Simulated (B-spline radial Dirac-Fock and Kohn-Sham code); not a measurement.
Method: Dirac-Fock energy differences between relaxed states, corrected for Breit and QED terms. Computed with a radial atomic solver. Free neutral atoms.

Q: Order these X-ray lines by photon energy, lowest first.
A. Eu Kα2
B. Bk Lγ1
C. Am Lγ2
D. Xe Kβ2'
E. Es Lγ4
F. Cs Kα1

A: C (22363.8 eV), B (23411.1 eV), E (26523.7 eV), F (30969.9 eV), D (34406.7 eV), A (40899.7 eV).
